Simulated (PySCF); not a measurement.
Molfile (atoms numbered from 1):
```
C4H9FOSi2
     RDKit          3D

 17 16  0  0  0  0  0  0  0  0999 V2000
    3.5216   -0.4434   -0.1078 C   0  0  0  0  0  0  0  0  0  0  0  0
    2.1459   -0.0608    0.1073 C   0  0  0  0  0  0  0  0  0  0  0  0
    0.9961    0.2577    0.2840 C   0  0  0  0  0  0  0  0  0  0  0  0
   -0.7546    0.7766    0.5428 Si  0  0  1  0  0  4  0  0  0  0  0  0
   -1.2382    2.0738   -0.7835 C   0  0  0  0  0  0  0  0  0  0  0  0
   -0.5526    3.2585   -0.5899 F   0  0  0  0  0  0  0  0  0  0  0  0
   -1.7697   -0.4622    0.2782 O   0  0  0  0  0  0  0  0  0  0  0  0
   -2.3117   -1.9886    0.3408 Si  0  0  0  0  0  4  0  0  0  0  0  0
    4.1284   -0.1408    0.7452 H   0  0  0  0  0  0  0  0  0  0  0  0
    3.9045    0.0429   -1.0048 H   0  0  0  0  0  0  0  0  0  0  0  0
    3.5948   -1.5240   -0.2294 H   0  0  0  0  0  0  0  0  0  0  0  0
   -0.9897    1.2731    1.8971 H   0  0  0  0  0  0  0  0  0  0  0  0
   -2.3010    2.3282   -0.7465 H   0  0  0  0  0  0  0  0  0  0  0  0
   -0.9996    1.7463   -1.7991 H   0  0  0  0  0  0  0  0  0  0  0  0
   -3.7646   -1.8509    0.2828 H   0  0  0  0  0  0  0  0  0  0  0  0
   -1.8578   -2.5916    1.5931 H   0  0  0  0  0  0  0  0  0  0  0  0
   -1.7590   -2.6827   -0.8200 H   0  0  0  0  0  0  0  0  0  0  0  0
  1  2  1  0
  2  3  3  0
  3  4  1  0
  4  5  1  0
  5  6  1  0
  4  7  1  0
  7  8  1  0
  1  9  1  0
  1 10  1  0
  1 11  1  0
  4 12  1  1
  5 13  1  0
  5 14  1  0
  8 15  1  0
  8 16  1  0
  8 17  1  0
M  END
```

Geometry: GFN2-xTB; GIAO shifts from PySCF 2.14, gas phase, non-relativistic, averaged over equivalent atoms.

At CAM-B3LYP/6-31G* (138 basis functions, 41 s wall time on 1 thread of an Arm Neoverse N1, shared host):
```csv
atoms,δ (ppm)
C2,99.0
C3,74.8
C5,74.7
C1,4.2
Si8,-17.8
Si4,-29.0
F6,-281.8
O7,10.4
H15/H16/H17,5.31
H12,5.21
H14,4.67
H13,4.59
H9/H10/H11,1.83
```

Shifts are taken against calculated references (same method and geometry level): TMS for $^{13}$C (σref 195.05), $^{29}$Si (σref 417.46), $^{1}$H (σref 32.47); CFCl3 for $^{19}$F (σref 206.16); H2O for $^{17}$O (σref 327.34).

Estimate the result of repeating the calculation with PBE0/pcSseg-1.

Results:


```csv
atoms,δ at PBE0/pcSseg-1,change
C2,112.5,+13.5
C3,85.7,+10.9
C5,80.4,+5.7
C1,5.8,+1.6
Si8,-41.9,-24.1
Si4,-47.6,-18.6
F6,-310.8,-29.0
O7,15.7,+5.3
H15/H16/H17,5.11,-0.20
H12,5.11,-0.10
H14,4.87,+0.20
H13,4.80,+0.21
H9/H10/H11,2.14,+0.31
```

Referencing at the same level of theory: $^{13}$C (σ = 186.93 ppm), $^{29}$Si (σ = 349.16 ppm), $^{1}$H (σ = 31.72 ppm) against TMS; $^{19}$F (σ = 170.95 ppm) vs CFCl3; $^{17}$O (σ = 336.08 ppm) vs H2O.

The largest change is at F6 (fluorine on an sp3 carbon). Cost: 195 basis functions, 57 s wall time on 1 thread of an Arm Neoverse N1, shared host. The order of the carbon signals is the same at both levels.

Unscaled 19F shifts against computed CFCl3 carry errors that often reach 10 to 50 ppm. Experimental scales use liquid or dissolved standards, which lie at an offset from isolated H2O (liquid H2O: subtract about 36 ppm).
